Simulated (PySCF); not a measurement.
**Structure revision by computed shifts**

A compound C4H10ClPSi2 gives the data below (simulated from a calculation) and was assigned the structure `C=C/C(=C\[SiH3])[Si@H](P)Cl`.

¹³C{¹H} NMR (computed): δ 164.8 (C), 153.6 (CH), 152.5 (CH), 123.0 (CH2).

¹H NMR (400 MHz, computed): δ 7.13 (m, 1H), 6.66 (m, 1H), 6.35 (m, 1H), 5.46 (m, 1H), 5.15 (m, 1H), 4.47 (d, 3H), 1.47 (m, 2H).

All values are calculated (PySCF 2.14): structure optimised with GFN2-xTB, shielding tensors at PBE0/pcSseg-1 (GIAO). In vacuum, one averaged value for each set of equivalent atoms, single conformer, no relativistic terms.

Referencing at the same level of theory: TMS for ¹H (σref 31.72), ¹³C (σref 186.93).

(1) Compare with the shifts computed for the proposed structure, pairing carbons in order of shift.

(2) Which isomer fits?

Results:

(1) Numbering as in the mapped SMILES `[CH2:1]=[CH:2]/[C:3](=[CH:4]\[SiH3:5])[Si@H:6]([PH2:7])[Cl:8]` (H(Xn): hydrogen on atom n).

| atom | computed for proposal | given list | difference |
| --- | --- | --- | --- |
| C3 | 168.1 | 164.8 | +3.3 |
| C4 | 146.7 | 153.6 | -6.9 |
| C2 | 145.1 | 152.5 | -7.4 |
| C1 | 129.5 | 123.0 | +6.5 |

The rms difference is 6.2 ppm and the largest -7.4 ppm at C2 (alkene CH). The proposal doesn't fit.

(2) `P[Si@@H](/C(C=C)=C\[SiH3])Cl`.

δC 164.8: fully substituted alkene carbon; as expected for a trigonal carbon in a double bond. δC 153.6, 152.5: alkene CH; as expected for a trigonal carbon in a double bond. δC 123.0: terminal =CH2 carbon; an sp2 carbon of a C=C bond. δH 7.13, 6.66: hydrogen on an alkene CH; attached to an sp2 carbon and in the plane of the double bond.

Other isomers checked: C[C@@H](Cl)[Si@H](P)C#C[SiH3] (rms 76.8 ppm); C[C@@H](Cl)[Si@@H](P)C#C[SiH3] (rms 78.4 ppm).

This is the structure that produced the data.

Splittings by ³¹P in the carbon and heteronuclear signals aren't shown, as no couplings were computed. Shifts are as computed. Against solution values, carbons near 30 ppm lie about +3 ppm off and those near 130 ppm about +5 ppm. Of 1309 compounds with measured shifts, 239 miss one by over three times the rms of a fit or turn the order of signals round; such compounds aren't used in these exercises. No couplings were computed; multiplicities are counted from neighbouring protons, with m where these are inequivalent, close in shift, in a saturated or five-membered ring or joined by F or P, and br s for small geminal =CH2 splittings.

Timing: 4 timed runs behind this (PBE0/pcSseg-1 NMR shielding; inputs of 18 atoms) took 47 to 49 s of wall time each, on one thread of Arm Neoverse V1. The hosts were shared, so the times are rough.
